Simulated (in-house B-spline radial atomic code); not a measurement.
Inner levels of einsteinium as electrons are removed. A shift is the extra binding of the orbital against the neutral atom ([Rn] 5f11 7s2). Computed with a radial B-spline atomic code at the basis-set limit: non-relativistic Hartree-Fock, average of the configuration, point nuclei.

This level leaves out relativity, spin-orbit splitting included, which matters for heavy ions.

| ion | configuration | shift of 1s (eV) | radius of 1s (bohr) | Σ<r²> (bohr²) | change of density at nucleus (bohr⁻³) |
| --- | --- | --- | --- | --- | --- |
| Es78+ | [Ar] 3d3 | 6469.75 | 0.015264 | 0.26799 | -2519.32 |
| Es79+ | [Ar] 3d2 | 6721.75 | 0.015264 | 0.24942 | -2251.37 |
| Es80+ | [Ar] 3d1 | 6976.04 | 0.015264 | 0.23121 | -1980.14 |
| Es81+ | [Ne] 3s2 3p6 | 7232.62 | 0.015264 | 0.21337 | -1705.64 |
| Es82+ | [Ne] 3s2 3p5 | 7485.42 | 0.015262 | 0.19005 | -1416.56 |
| Es83+ | [Ne] 3s2 3p4 | 7739.96 | 0.015261 | 0.16705 | -1124.75 |
| Es84+ | [Ne] 3s2 3p3 | ? | ? | ? | ? |
| Es85+ | [Ne] 3s2 3p2 | 8254.26 | 0.015258 | 0.12194 | -532.96 |
| Es86+ | [Ne] 3s2 3p1 | ? | ? | ? | ? |
| Es87+ | [Ne] 3s2 | 8775.51 | 0.015255 | 0.078003 | 69.75 |
| Es88+ | [Ne] 3s1 | 9016.4 | 0.015255 | 0.053844 | -9559.94 |
| Es89+ | [He] 2s2 2p6 | 9258.66 | 0.015254 | 0.029951 | -19320.5 |
| Es90+ | [He] 2s2 2p5 | 9853.64 | 0.015248 | 0.026384 | -18537.1 |
| Es91+ | [He] 2s2 2p4 | 10452.7 | 0.015241 | 0.02288 | -17746.6 |
| Es92+ | [He] 2s2 2p3 | ? | ? | ? | ? |
| Es93+ | [He] 2s2 2p2 | 11663.1 | 0.015227 | 0.016052 | -16144.2 |
| Es94+ | [He] 2s2 2p1 | 12274.4 | 0.01522 | 0.012726 | -15332.3 |
| Es95+ | [He] 2s2 | 12889.7 | 0.015213 | 0.0094573 | -14513.3 |
| Es96+ | [He] 2s1 | 13416.3 | 0.015213 | 0.0050119 | -51237.1 |
| Es97+ | 1s2 | 13945.5 | 0.015209 | 0.00061714 | -88427.9 |
| Es98+ | 1s1 | 15624.7 | 0.015152 | 0.00030609 | -393128 |

(1) Fill in the row of Es84+.

(2) Fill in the row of Es86+.

(3) Fill in the row of Es92+.

## Answers

(1) shift of 1s (eV): 7996.24; radius of 1s (bohr): 0.01526; Σ<r²> (bohr²): 0.14434; change of density at nucleus (bohr⁻³): -830.22.

(2) shift of 1s (eV): 8514.02; radius of 1s (bohr): 0.015257; Σ<r²> (bohr²): 0.099826; change of density at nucleus (bohr⁻³): -232.97.

(3) shift of 1s (eV): 11055.8; radius of 1s (bohr): 0.015234; Σ<r²> (bohr²): 0.019436; change of density at nucleus (bohr⁻³): -16949.

Cost: 22 timed runs behind this took 0.02 to 0.12 s of wall time each (median 0.03 s), on one thread (processor not recorded).
